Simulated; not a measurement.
Isolated molecules relaxed with PBE0-D4/def2-TZVP; ΔE leaves out vibrations. CCSD(T)/CBS is the MP2 limit (def2-TZVPP, def2-QZVPP) plus CCSD(T) − MP2 in def2-TZVPP, frozen cores. Functionals use def2-TZVPP. One conformer a species, not always the lowest.

Reaction (redistribution): `C[SiH2][SiH2]F` + `BC(F)[SiH2]F` → `C[SiH2][SiH2][SiH2]F` + `BC(F)F`

`C[SiH2][SiH2]F`:

Cartesian coordinates in Å:
```
C -1.607 -0.643 0.209
Si 0.215 -0.822 -0.198
Si 1.347 1.222 -0.018
F 0.668 2.304 -0.999
H -2.085 0.065 -0.471
H -2.119 -1.603 0.118
H -1.743 -0.279 1.230
H 0.395 -1.355 -1.578
H 0.878 -1.769 0.744
H 1.270 1.773 1.363
H 2.780 1.108 -0.400
```

`BC(F)[SiH2]F`:

```xyz
10

B     0.057   -0.394   -1.485
C    -0.752    0.116   -0.297
F    -1.829   -0.673    0.117
Si    0.450    0.184    1.193
F     1.405    1.451    1.001
H     0.938    0.309   -1.886
H    -0.116   -1.483   -1.940
H    -1.091    1.156   -0.404
H    -0.360    0.363    2.417
H     1.296   -1.028    1.285
```

`C[SiH2][SiH2][SiH2]F`:

Z-matrix (Å, degrees):
```
C
Si 1 1.874
H 1 1.092 2 110.5
H 1 1.092 2 110.7 3 -120.3
H 1 1.092 2 110.7 3 119.7
Si 2 2.342 1 110.3 3 -57.7
H 2 1.490 1 110.9 3 -179.3
H 2 1.490 1 110.6 3 61.4
Si 6 2.341 2 108.8 1 61.4
H 6 1.491 2 111.8 1 -179.8
H 6 1.491 2 110.8 1 -59.0
F 9 1.612 6 108.5 2 -46.5
H 9 1.487 6 111.0 2 71.1
H 9 1.487 6 113.8 2 -165.7
```

`BC(F)F`:

Z-matrix (Å, degrees):
```
C
F 1 1.364
F 1 1.364 2 107.0
B 1 1.576 2 114.0 3 127.1
H 1 1.107 2 106.9 3 -114.3
H 4 1.191 1 118.9 2 -154.6
H 4 1.191 1 118.9 2 31.1
```

CCSD(T)/CBS gives +191.6 kJ/mol.

(1) Another level gave +195.4 kJ/mol. Which?
A. r2SCAN/def2-TZVPP
B. PBE-D4/def2-TZVPP
C. PBE0/def2-TZVPP
D. SCS-MP2/def2-TZVPP

Largest T1 diagnostic among the species: 0.013.

Results:

(1) D. SCS-MP2/def2-TZVPP 195.4, PBE-D4 168.9, PBE0 173.4, r2SCAN 185.0 kJ/mol.

CCSD(T)/CBS has its own doubt, a few kJ/mol and more with outer-core shells, so smaller differences from it don't rank the levels.

Wall-clock times of runs on species here (7 to 14 atoms): PBE-D4/def2-TZVPP single point (4 runs), 1.9 to 2.4 s each on 2 to 4 threads, plus one NVIDIA H100 GPU for one of the runs; MP2/def2-QZVPP single point (4 runs), 7.5 to 17 s each on 2 to 4 threads, plus one NVIDIA H100 GPU for one of the runs; PBE0-D4/def2-TZVP relaxation (4 runs), 18 to 43 s each on 2 to 4 threads, plus one NVIDIA H100 GPU for one of the runs; PBE0-D4/def2-TZVP vibrational analysis (3 runs), 58 to 95 s each on 2 to 4 threads. They ran on various AMD EPYC and Arm Neoverse processors (where recorded). Some hosts and some GPUs were shared, and the program was a development build.
